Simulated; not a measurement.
Input (PBE0/def2-TZVP):

Input:
```yaml
crystal:
  periodic: [false, false, false]
  atoms:
    - {symbol: Al, position_ang: [-0.00000000, -0.00000000, -0.11592333]}
    - {symbol: H, position_ang: [0.00000000, 0.00000000, 1.50700331]}
basis:
  gaussian:
    orbitals: def2-TZVP
hamiltonian:
  xc: {name: PBE0}
total_charge: 1
magnetization: {spin_polarized: true, initial_magnetization: 1}
```

End of the output:

```
integrals: 0.00 GiB planned
323 factors; their error is unknown
mean field: 0.09 GiB planned
mean field evaluation 1: about -6599.3655 eV, gradient 9.8e0 eV
mean field evaluation 2: about -6600.0066 eV, gradient 6.1e0 eV
mean field evaluation 4: about -6600.4196 eV, gradient 3.1e-1 eV
mean field evaluation 8: about -6600.4327 eV, gradient 4.8e-3 eV
mean field -6600.43270128 eV, -242.5614278380 hartree, gradient 9.3e-6 eV, S^2 0.759580; 0 other end points of the search recorded, 0 dependent functions left out
reference -6600.43272734 eV, -242.5614287957 hartree; 7, 6 occupied and 36, 37 virtual orbitals, 323 factors
Total energy: -6600.43272734 eV, -242.5614287957 hartree
```
